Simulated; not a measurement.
Sb2+, configuration [Kr] 4d10 5s2 5p1. Calculated with a radial shooting solver on a logarithmic mesh with Libxc functionals: scalar-relativistic Kohn-Sham, LDA (Slater exchange, Perdew-Wang correlation), spin-unpolarised, spherical densities, finite nucleus; Fermi nuclear charge, rms radius 4.6802 fm.

Local quantities along the radius. ELF = 1/(1 + alpha^2) is the electron localisation function; alpha = (tau - tau_W)/tau_unif compares the Pauli kinetic energy density with that of the uniform gas; -r V(r) is the screened charge that the Kohn-Sham potential presents (atomic units); r v_xc is r times the local exchange-correlation potential (hartree bohr). tau is taken from the large components.

r (bohr)	ELF	alpha	-r V(r)	r v_xc
0.002	0.999	0.02430	50.48	-0.09459
0.002667	0.999	0.02609	50.31	-0.1216
0.003557	0.999	0.02920	50.08	-0.1553
0.004745	0.999	0.03441	49.77	-0.1962
0.006278	0.998	0.04295	49.37	-0.2432
0.008373	0.997	0.05844	48.83	-0.2981
0.01117	0.992	0.08810	48.14	-0.3572
0.0149	0.978	0.1507	47.25	-0.4156
0.01971	0.922	0.2906	46.16	-0.4656
0.02629	0.715	0.6311	44.77	-0.5055
0.03506	0.396	1.234	43.05	-0.5415
0.04676	0.332	1.417	40.97	-0.6030
0.06187	0.551	0.9034	38.57	-0.7061
0.08252	0.745	0.5849	35.68	-0.8200
0.1101	0.673	0.6973	32.40	-0.8833
0.1468	0.361	1.331	28.77	-0.9026
0.1942	0.411	1.198	25.00	-0.9940
0.2591	0.722	0.6212	21.04	-1.144
0.3455	0.713	0.6342	17.24	-1.155
0.4608	0.244	1.758	13.73	-1.020
0.6097	0.394	1.239	10.63	-1.073
0.8132	0.762	0.5587	7.803	-1.220
1.085	0.644	0.7442	5.615	-1.173
1.447	0.338	1.398	4.193	-1.002
1.914	0.308	1.498	3.387	-0.8739
2.553	0.511	0.9779	2.924	-0.7657
3.405	0.382	1.271	2.622	-0.5921
4.542	0.052	4.272	2.373	-0.3700
6.009	0.001	26.41	2.178	-0.1774

On this mesh the ELF has minima near r = 0.040, 0.17, 0.53, 1.7 bohr, which separate the shells, and maxima near 0.095 (0.75), 0.30 (0.77), 0.81 (0.76), 2.9 (0.51).

Time and hardware: the run behind this took 0.1 s of wall time on one thread of Arm Neoverse V2. The host was shared with other jobs, which can slow a run.
